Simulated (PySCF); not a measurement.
ClGeI (SMILES [Cl][Ge][I]), singlet, geometry from GFN2-xTB; PySCF with CASSCF(6,5)/STO-3G (all electrons, no relativity).

This input is right and runs as meant.

Here is a job for PySCF.
```python
from pyscf import gto, scf, mcscf
import numpy

mol = gto.Mole()
mol.atom = '''
    Ge    0.505135    0.585676    1.055880
    Cl    1.335154    2.033409   -0.306759
    I    -0.733244   -1.005841   -0.539118
'''
mol.basis = 'sto-3g'
mol.charge = 0
mol.spin = 0
mol.verbose = 3
mol.build()

mf = scf.RHF(mol)
mf.kernel()
mc = mcscf.CASSCF(mf, 5, 6)
mc.fix_spin_(ss=0.0)
mc.kernel()
occ = numpy.linalg.eigvalsh(mc.fcisolver.make_rdm1(mc.ci, mc.ncas, mc.nelecas))[::-1]
ss = mc.fcisolver.spin_square(mc.ci, mc.ncas, mc.nelecas)[0]
print('natural occupations', occ.round(4), ' <S^2>', round(ss, 4))
```

It converges to -9357.13381 Eh.

Edit:
```diff
 mf.kernel()
-mc = mcscf.CASSCF(mf, 5, 6)
+mc = mcscf.CASSCF(mf, 55, 6)
 mc.fix_spin_(ss=0.0)
```

Problem. Predict the outcome of the edited job.

Solution. The active space reaches past the basis. The run stops with an error: `AssertionError`.

Edit:
```diff
 mc.fix_spin_(ss=0.0)
+mc.max_cycle_macro = 1
 mc.kernel()
```

Problem. Predict the outcome of the edited job.

Solution. max_cycle_macro is too small. The run doesn't converge: `natural occupations [1.996  1.9869 1.9526 0.0368 0.0277]  <S^2> 0.0`.
